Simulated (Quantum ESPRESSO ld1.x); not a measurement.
Question: The mean radii <r> (bohr) of the occupied orbitals of an atom or ion are listed with their occupations. Method: scalar-relativistic Kohn-Sham, revPBE, spin-unpolarised, spherical densities, point nucleus; computed with ld1.x of Quantum ESPRESSO 7.5.

orbital  occ.      <r>
1s          2  0.01236
2s          2  0.05189
2p          6  0.04936
3s          2   0.1341
3p          6   0.1400
3d         10   0.1278
4s          2   0.2884
4p          6   0.3137
4d         10   0.3242
4f         14   0.3146
5s          2   0.5840
5p          6   0.6562
5d         10   0.7414
6s          2    1.129
5f          3   0.8914
6p          1    1.281

Name the element and its charge.

Answer: Z = 98, californium, charge +14: Cf14+ in [Hg] 5f3 6p1. The 1s radius gives Z: for a bare nucleus <r> = (2 gamma + 1)/(2Z) with gamma = sqrt(1 - (Z/c)^2), 0.01223 bohr for Z = 98, and screening makes it slightly larger (0.01236 here). The occupations add up to 84, and the charge is Z minus that.

The run behind this needed 0.84 s on one thread of Intel Xeon at 2.6 GHz. The host was shared with other jobs, which can slow a run.
